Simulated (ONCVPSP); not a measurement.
# cerium: ONCV pseudisation with LDA (Perdew-Zunger), fully relativistic reference atom.

```json
{
 "Element": "Ce (Z = 58)",
 "Generator": "ONCVPSP 4.0.1",
 "Type": "optimised norm-conserving Vanderbilt (ONCV)",
 "Functional": "LDA (Perdew-Zunger)",
 "Relativity": "fully relativistic",
 "Frozen core": "[Kr] 4d10 5s2",
 "Valence charge": "10",
 "Reference configuration": "4f0.5 5p6 5d1.5 6s2",
 "Partial waves": "6s: rc 2.90 bohr, ncon 4, nbas 7, qcut 2.2 1/bohr, 2 projectors, debl 4 Ha; 5p: rc 2.15 bohr, ncon 4, nbas 7, qcut 8 1/bohr, 2 projectors, debl 2.6 Ha; 5d: rc 2.55 bohr, ncon 3, nbas 7, qcut 3.7 1/bohr, 2 projectors, debl 3.3 Ha; 4f: rc 1.50 bohr, ncon 4, nbas 9, qcut 11.6 1/bohr, 3 projectors, debl 2.5 Ha",
 "Local potential": "polynomial inside 1.35 bohr (lpopt 5, dvloc0 6 Ha)",
 "Core correction": "polynomial model core, fcfact 0.55"
}
```

Open shells are filled in proportion to 2j + 1.

All-electron outer shells of the reference configuration (LDA (Perdew-Zunger), scalar-relativistic, ld1.x):

```csv
shell,level (eV),outermost node (bohr),outermost maximum (bohr)
5s,-42.39,0.75,1.35
5p,-24.59,0.80,1.53
4f,-8.55,–,0.70
6s,-4.03,1.79,3.63
5d,-3.69,0.91,2.12
```

Question: Does this generation succeed?

Answer: No. ONCVPSP 4.0.1 stopped with "optimize: ERROR ps0norm > uunorm, code will stop": the continuity conditions at rc already need more norm inside rc than the all-electron wave has, so norm conservation cannot be met. It happened in the s channel.

Timing: the ONCVPSP run behind this lasted 0.58 s of wall time on one thread (processor not recorded).
